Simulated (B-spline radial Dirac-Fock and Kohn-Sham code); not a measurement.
Magnetic form factor of the 5f shell of Cf¹⁶⁺

System: the Cf¹⁶⁺ ion in the configuration [Xe] 4f14 5d10 5f2 6s2.

Calculated with a radial finite-basis atomic code, using relativistic Hartree-Fock (Dirac-Fock) wave functions, averaged over the configuration. ⟨j_K⟩ is the integral of the 5f radial density with the spherical Bessel function j_K(4πsr), s = sin θ/λ.

Hund's rules give S = 1, L = 5, J = 4 for 5f2, so g = 0.800, and the dipole approximation is F = ⟨j0⟩ + C₂⟨j2⟩ with C₂ = (2 − g)/g = 1.500.

```
s (Å⁻¹)     ⟨j0⟩     ⟨j2⟩    ⟨j4⟩    ⟨j6⟩  F (dipole)
      0   1.0000   0.0000  0.0000  0.0000      1.0000
   0.05   0.9843   0.0063  0.0000  0.0000      0.9937
    0.1   0.9385   0.0243  0.0002  0.0000      0.9750
   0.15   0.8664   0.0520  0.0011  0.0000      0.9444
    0.2   0.7738   0.0861  0.0032  0.0001      0.9029
   0.25   0.6675   0.1229  0.0072  0.0002      0.8519
    0.3   0.5550   0.1586  0.0135  0.0007      0.7929
   0.35   0.4431   0.1899  0.0224  0.0015      0.7279
    0.4   0.3377   0.2142  0.0337  0.0030      0.6589
   0.45   0.2434   0.2298  0.0469  0.0053      0.5881
    0.5   0.1630   0.2363  0.0612  0.0086      0.5175
    0.6   0.0478   0.2240  0.0898  0.0184      0.3839
    0.7  -0.0112   0.1871  0.1125  0.0318      0.2695
    0.8  -0.0288   0.1390  0.1246  0.0468      0.1797
    0.9  -0.0221   0.0915  0.1252  0.0611      0.1153
      1  -0.0050   0.0519  0.1159  0.0722      0.0729
    1.1   0.0133   0.0232  0.1000  0.0788      0.0480
    1.2   0.0278   0.0051  0.0809  0.0807      0.0355
    1.4   0.0411  -0.0068  0.0439  0.0723      0.0308
    1.6   0.0378  -0.0015  0.0173  0.0549      0.0355
```

Radial moments of the shell: ⟨r²⟩ = 0.8582, ⟨r⁴⟩ = 1.106, ⟨r⁶⟩ = 1.975 in powers of bohr.
